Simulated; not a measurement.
Values are calculated unless marked as measured or tabulated.
Problem. The mean radii <r> (bohr) of the occupied orbitals of an atom or ion are listed with their occupations. Level of theory: scalar-relativistic Kohn-Sham, BLYP, spin-polarised, spherical densities, finite nucleus; Fermi nuclear charge, rms radius of each element as measured or else 0.836 A^(1/3) + 0.57 fm (a radial shooting solver on a logarithmic mesh with Libxc functionals).

| orbital | occ. | <r> |
|---|---|---|
| 1s | 2 | 0.01322 |
| 2s | 2 | 0.05549 |
| 2p | 6 | 0.05200 |
| 3s | 2 | 0.1423 |
| 3p | 6 | 0.1466 |
| 3d | 10 | 0.1332 |
| 4s | 2 | 0.2916 |
| 4p | 6 | 0.3081 |
| 4d | 10 | 0.3085 |

Name the element and its charge. Open shells, if any, are filled with parallel spins first.

Solution. Z = 94, plutonium, charge +48: Pu48+ in [Kr] 4d10. The 1s radius gives Z: for a bare nucleus <r> = (2 gamma + 1)/(2Z) with gamma = sqrt(1 - (Z/c)^2), 0.01306 bohr for Z = 94, and screening makes it slightly larger (0.01322 here). The occupations add up to 46, and the charge is Z minus that.

The run behind this took 0.22 s of wall time on one thread (processor not recorded).
